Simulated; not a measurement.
Coulomb parameter of the 5f shell of neutral americium in the model configuration [Rn] 5f5 7s2 7p2, as a second difference U = [E(n + 0.25) + E(n - 0.25) - 2 E(n)] / (0.25)^2 with all orbitals relaxed. "Bare": the charge of the atom changes with n. "Screened": the 7p shell takes up the change at fixed total charge, which measures U(5f,5f) + U(7p,7p) - 2 U(5f,7p). Method: scalar-relativistic Kohn-Sham, LDA (Slater exchange, Perdew-Wang correlation), spin-unpolarised, spherical densities, point nucleus; computed with a radial shooting solver on a logarithmic mesh with Libxc functionals.

start: configuration [Rn] 5f5 7s2 7p2; E - E(n) (eV) 0.000
bare +0.25: configuration [Rn] 5f5.25 7s2 7p2; E - E(n) (eV) -3.485
bare -0.25: configuration [Rn] 5f4.75 7s2 7p2; E - E(n) (eV) 4.216
screened +0.25: configuration [Rn] 5f5.25 7s2 7p1.75; E - E(n) (eV) -2.940
screened -0.25: configuration [Rn] 5f4.75 7s2 7p2.25; E - E(n) (eV) 3.314

U(bare) = 11.689 eV, U(screened by 7p) = 5.981 eV, against the Slater integral F0(5f,5f) = 20.541 eV with frozen orbitals. The step up makes a negative ion, whose loosely bound charge lowers the bare value.

Cost: 5 timed runs behind this needed 0.22 to 0.28 s of wall time each (median 0.24 s), on one thread of Intel Xeon Platinum 8488C. The hosts were shared, so the times are rough.
